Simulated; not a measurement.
All-electron atom: Eu in [Xe] 4f7 6s2 (the NIST ground configuration). Method: Dirac Kohn-Sham, PBE, spin-unpolarised, spherical densities, finite nucleus; open shells fill j = l - 1/2 first; Fermi nuclear charge, rms radius 5.1115 fm; computed with a radial shooting solver on a logarithmic mesh with Libxc functionals.

Unscreened Slater integrals over Kohn-Sham orbitals (hartree). Large and small components are both included.

integral,value
"F0(4f7/2,4f7/2)",0.96570
"F2(4f7/2,4f7/2)",0.43976
"F4(4f7/2,4f7/2)",0.27249
"F6(4f7/2,4f7/2)",0.19511
"F0(4f7/2,4f5/2)",0.97493
"F2(4f7/2,4f5/2)",0.44469
"F4(4f7/2,4f5/2)",0.27566
"G2(4f7/2,4f5/2)",0.44382
"G4(4f7/2,4f5/2)",0.27515
"G6(4f7/2,4f5/2)",0.19705
"F0(4f7/2,6s1/2)",0.27528
"G3(4f7/2,6s1/2)",0.010748
"F0(4f7/2,5p3/2)",0.63880
"F2(4f7/2,5p3/2)",0.22576
"G2(4f7/2,5p3/2)",0.13023
"G4(4f7/2,5p3/2)",0.097216
"F0(4f5/2,4f5/2)",0.98433
"F2(4f5/2,4f5/2)",0.44977
"F4(4f5/2,4f5/2)",0.27894
"F0(4f5/2,6s1/2)",0.27566
"G3(4f5/2,6s1/2)",0.010233
"F0(4f5/2,5p3/2)",0.64192
"F2(4f5/2,5p3/2)",0.22466
"G2(4f5/2,5p3/2)",0.12759
"G4(4f5/2,5p3/2)",0.095611
"F0(6s1/2,6s1/2)",0.21142
"F0(6s1/2,5p3/2)",0.26577
"G1(6s1/2,5p3/2)",0.019276
"F0(5p3/2,5p3/2)",0.54209
"F2(5p3/2,5p3/2)",0.29051

Time and hardware: the run behind this needed 3.7 s of wall time on one thread (processor not recorded).
